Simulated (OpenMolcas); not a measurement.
## CH4FOSi (SMILES [CH2][SiH](O)F): the energy, rung by rung

CH4FOSi: 8 atoms, total charge 0, spin state doublet. As SMILES, `[CH2][SiH](O)F`. Geometry: relaxed at PBE0-D4/def2-TZVP. This is one conformer, not always the lowest.

```xyz
8

C    -1.1379    0.5004    0.2127
Si    0.3683   -0.2753   -0.4832
O     1.3552   -0.8750    0.6717
F     1.1145    0.8551   -1.3323
H    -1.4963    1.4745   -0.1051
H    -1.7677   -0.0034    0.9398
H     0.1023   -1.4103   -1.3892
H     1.5539   -0.3233    1.4298
```

Quantity: the energy change with the C1–Si2 bond stretched from 1.832 to 2.106 Å, in eV. The values are calculated.

```json
{"level": "UHF/def2-SVP", "kind": "Hartree–Fock", "program": "OpenMolcas", "value (eV)": "0.54", "less CCSD(T)/def2-SVP": "+0.05", "CPU time (all runs)": "17 s"}
{"level": "USVWN5/def2-SVP", "kind": "LDA", "program": "OpenMolcas", "value (eV)": "0.54", "less CCSD(T)/def2-SVP": "+0.05", "CPU time (all runs)": "52 s"}
{"level": "U-revPBE/def2-SVP", "kind": "GGA", "program": "OpenMolcas", "value (eV)": "0.40", "less CCSD(T)/def2-SVP": "-0.09", "CPU time (all runs)": "79 s"}
{"level": "UPBE/def2-SVP", "kind": "GGA", "program": "OpenMolcas", "value (eV)": "0.44", "less CCSD(T)/def2-SVP": "-0.05", "CPU time (all runs)": "79 s"}
{"level": "UM06-L/def2-SVP", "kind": "meta-GGA", "program": "OpenMolcas", "value (eV)": "0.53", "less CCSD(T)/def2-SVP": "+0.04", "CPU time (all runs)": "1.8 min"}
{"level": "UB3LYP/def2-SVP", "kind": "global hybrid", "program": "OpenMolcas", "value (eV)": "0.48", "less CCSD(T)/def2-SVP": "-0.01", "CPU time (all runs)": "78 s"}
{"level": "UM06-2X/def2-SVP", "kind": "hybrid meta-GGA", "program": "OpenMolcas", "value (eV)": "0.53", "less CCSD(T)/def2-SVP": "+0.04", "CPU time (all runs)": "99 s"}
{"level": "ROCCSD(T)/def2-SVP", "kind": "coupled cluster or CI", "program": "OpenMolcas", "value (eV)": "0.49", "less CCSD(T)/def2-SVP": "0.00", "CPU time (all runs)": "99 s"}
```

Differences are taken from ROCCSD(T)/def2-SVP for orientation; it has basis-set and higher-order errors of its own. The first shape isn't each level's own minimum. The values span 0.40 to 0.54 eV. Times are those of the runs behind each value, whatever else they computed, on shared processors of several kinds: orders of magnitude only.

Hardware used for the timed runs behind this: one thread of AMD EPYC 7R43 (Zen 3) or Intel Xeon Platinum 8375C (Ice Lake). The hosts were shared with other jobs.
